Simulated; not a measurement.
Species: Bi VI. Configuration: [Xe] 4f14 5d10. All-electron calculation, Dirac Kohn-Sham, PBE, spin-unpolarised, spherical densities, finite nucleus; Fermi nuclear charge, rms radius 5.5211 fm. Program: a radial shooting solver on a logarithmic mesh with Libxc functionals.

Unscreened Slater integrals over Kohn-Sham orbitals (hartree). Large and small components are both included.

| integral | value |
|---|---|
| F0(5d5/2,5d5/2) | 0.74651 |
| F2(5d5/2,5d5/2) | 0.39477 |
| F4(5d5/2,5d5/2) | 0.26551 |
| F0(5d5/2,5d3/2) | 0.75733 |
| F2(5d5/2,5d3/2) | 0.40004 |
| G2(5d5/2,5d3/2) | 0.39935 |
| G4(5d5/2,5d3/2) | 0.26867 |
| F0(5d5/2,5p3/2) | 0.82007 |
| F2(5d5/2,5p3/2) | 0.42247 |
| G1(5d5/2,5p3/2) | 0.52219 |
| G3(5d5/2,5p3/2) | 0.32641 |
| F0(5d5/2,5p1/2) | 0.84603 |
| G3(5d5/2,5p1/2) | 0.30039 |
| F0(5d3/2,5d3/2) | 0.76876 |
| F2(5d3/2,5d3/2) | 0.40629 |
| F0(5d3/2,5p3/2) | 0.83530 |
| F2(5d3/2,5p3/2) | 0.43461 |
| G1(5d3/2,5p3/2) | 0.54418 |
| G3(5d3/2,5p3/2) | 0.34026 |
| F0(5d3/2,5p1/2) | 0.86328 |
| G1(5d3/2,5p1/2) | 0.50957 |
| F0(5p3/2,5p3/2) | 0.92602 |
| F2(5p3/2,5p3/2) | 0.50026 |
| F0(5p3/2,5p1/2) | 0.96716 |
| G2(5p3/2,5p1/2) | 0.50482 |
| F0(5p1/2,5p1/2) | 1.0169 |

The calculation behind this needed 0.16 s of wall time on one thread (processor not recorded).
